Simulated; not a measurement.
A set of 12 reactions (isomerisation), with CCSD(T)/CBS values in kJ/mol:

```csv
reaction,ΔE
`C[S][AlH][OH]` → `[CH3][Al]([OH])[SH]`,-68.5
`O=C1C=CC=CC1` → `C=Cc1ccco1`,34.7
`C#CB(C)CCl` → `B/C=C(\Cl)C=C`,36.0
`N=CC(F)([SiH3])S` → `FC(C=S)N[SiH3]`,-60.5
`C[SiH](N)[SiH2]N` → `CN[SiH](N)[SiH3]`,63.6
`FB(F)O[SiH3]` → `B[Si](O)(F)F`,139.4
`C=C[CH2][GeH2][F]` → `C/[C]([GeH3])=C\F`,131.3
`COCSC` → `COC(C)S`,-17.9
`C[B]1[O][GeH2]1` → `[BH2][GeH2][CH]=O`,267.7
`CBC1[SiH2][SiH2]1` → `CB1[SiH2]C[SiH2]1`,13.9
`CC1([SiH3])BC1` → `C=C([SiH3])BC`,-88.3
`C[NH][GeH2][CH3]` → `[CH3][GeH2][CH2]N`,23.7
```

Computed with an electronic-structure code on PBE0-D4/def2-TZVP structures; ΔE is electronic, products minus reactants. CCSD(T)/CBS adds triple-zeta CCSD(T) − MP2 to the extrapolated MP2 energy (def2 sets, frozen cores). Double bonds are as drawn, so ΔE can hold a change between cis and trans. DFT in def2-TZVPP. B3LYP here is the variant with VWN-RPA as its local correlation; programs differ in this. For Ge outer-core shells are correlated without core-valence functions, which leaves a few kJ/mol of doubt a bond. Scalar relativity is left out up to krypton. One conformer a species, not always the lowest.

(1) Give the mean, mean absolute and largest difference (level minus CCSD(T)/CBS, kJ/mol) for: PBE-D4, B3LYP-D4, ωB97M-V, B2PLYP, PBE, r2SCAN, B3LYP, HF/def2-TZVPP, CCSD/def2-TZVPP, CCSD(T)/def2-TZVPP, HF/def2-QZVPP, MP2/def2-QZVPP, SCS-MP2/def2-QZVPP, CCSD/CBS(def2). (Best estimate.)

The largest T1 diagnostic in the set is 0.016, for `[BH2][GeH2][CH]=O` (customary mark 0.02).

CCSD(T)/CBS is a level of theory with its own doubt, and the functionals carry their triple-zeta basis error, so these figures describe this set and don't rank the functionals.

Answers

(1) The program gave:
```json
{"level": "PBE-D4", "mean": "-0.1", "mean absolute": "7.8", "largest": "-17.3"}
{"level": "B3LYP-D4", "mean": "-1.2", "mean absolute": "5.2", "largest": "-13.2"}
{"level": "ωB97M-V", "mean": "1.9", "mean absolute": "3.4", "largest": "10.9"}
{"level": "B2PLYP", "mean": "0.0", "mean absolute": "3.2", "largest": "11.6"}
{"level": "PBE", "mean": "-0.4", "mean absolute": "7.6", "largest": "-15.9"}
{"level": "r2SCAN", "mean": "1.3", "mean absolute": "5.8", "largest": "12.4"}
{"level": "B3LYP", "mean": "-1.8", "mean absolute": "5.1", "largest": "13.6"}
{"level": "HF/def2-TZVPP", "mean": "-3.4", "mean absolute": "13.5", "largest": "-49.4"}
{"level": "CCSD/def2-TZVPP", "mean": "-0.8", "mean absolute": "3.8", "largest": "-13.3"}
{"level": "CCSD(T)/def2-TZVPP", "mean": "-0.6", "mean absolute": "2.5", "largest": "9.8"}
{"level": "HF/def2-QZVPP", "mean": "-3.4", "mean absolute": "13.5", "largest": "-48.5"}
{"level": "MP2/def2-QZVPP", "mean": "3.0", "mean absolute": "6.1", "largest": "16.1"}
{"level": "SCS-MP2/def2-QZVPP", "mean": "1.4", "mean absolute": "3.0", "largest": "6.8"}
{"level": "CCSD/CBS(def2)", "mean": "-0.2", "mean absolute": "2.0", "largest": "-6.7"}
```

Wall times of runs on species here (8 to 15 atoms): PBE-D4/def2-TZVPP single point (24 runs), 1.6 to 6.5 s each on 2 to 4 threads, plus one NVIDIA H100 GPU for 6 of the runs; B3LYP-D4/def2-TZVPP single point (24 runs), 2.8 to 22 s each on 2 to 4 threads, plus one NVIDIA H100 GPU for 6 of the runs; B97M-V/def2-TZVPP single point (14 runs), 4.2 to 15 s each on 2 to 4 threads, plus one NVIDIA H100 GPU for 2 of the runs; MP2/def2-QZVPP single point (24 runs), 6 to 57 s each on 2 to 4 threads, plus one NVIDIA H100 GPU for 6 of the runs; PBE0-D4/def2-TZVP relaxation (24 runs), 11 s to 2.1 min each on 2 to 4 threads, plus one NVIDIA H100 GPU for 6 of the runs; CCSD(T)/def2-TZVPP single point (24 runs), 4.1 s to 16 min each on 2 to 4 threads, plus one NVIDIA H100 GPU for 6 of the runs. They ran on various AMD EPYC and Arm Neoverse processors (where recorded). Some hosts and some GPUs were shared, and the program was a development build.
